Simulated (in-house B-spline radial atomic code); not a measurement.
Fm⁶⁺: [Xe] 4f14 5d9 5f8 6s2 6p6 10g1 (an excited or competing configuration)

Level of theory: Dirac-Hartree-Fock, average of configuration, Fermi nucleus of rms radius 5.88517 fm; calculated with a B-spline radial code for spherical atoms.

Screening seen three ways: the hydrogenic charge with the same mean radius, Z_r = [3n² - l(l+1)]/(2<r>), the one with the same energy, Z_e = n√(-2ε), and Slater's rules. Values are occupation-weighted means over j. An effective charge above Z reflects the relativistic contraction of the inner shells.

```csv
shell,electrons,ε (eV),<r> (bohr),Z_r,Z_e,Slater
1s,2,-143150,0.01201,124.95,102.57,99.70
2s,2,-27922,0.04946,121.30,90.60,95.85
2p,6,-23086,0.04713,106.09,82.38,95.85
3s,2,-7411.1,0.1293,104.41,70.02,88.75
3p,6,-6056.3,0.1344,93.02,63.29,88.75
3d,10,-4773,0.1248,84.17,56.19,78.85
4s,2,-2110.4,0.2789,86.04,49.82,72.25
4p,6,-1656.2,0.301,76.41,44.13,72.25
4d,10,-1174.1,0.3142,66.83,37.16,60.85
4f,14,-722.76,0.3044,59.14,29.15,49.45
5s,2,-588.07,0.5684,65.98,32.87,42.35
5p,6,-436.33,0.6353,57.45,28.32,42.35
5d,9,-267.06,0.7325,47.10,22.15,29.20
6s,2,-169.7,1.184,45.59,21.19,16.30
6p,6,-123.8,1.381,38.38,18.10,16.30
5f,8,-117.24,0.9327,33.77,14.68,20.55
10g,1,-6.9279,19.03,7.36,7.14,-
```

The least bound orbital is 10g7/2 at -6.925 eV, and it is also the most diffuse (<r> = 19.04 bohr). The part-filled 5d shell lies below the filled 6p shell in orbital energy.

Spin-orbit splittings of the orbital energies (j = l + 1/2 above j = l - 1/2 when positive): 2p 5852 eV, 3p 1390 eV, 3d 265.2 eV, 4p 381.8 eV, 4d 68.17 eV, 4f 18.69 eV, 5p 99.48 eV, 5d 15.35 eV, 6p 21.97 eV, 5f 2.551 eV, 10g -0.004455 eV.

For the 1s electron the small component carries 15.5 % of the norm, the zero-frequency Breit interaction raises the level by 687.8 eV, self-energy by 496.5 eV, and vacuum polarisation lowers it by 141.1 eV.

Run time: the run behind this took 3.7 s of wall time on one thread (processor not recorded).
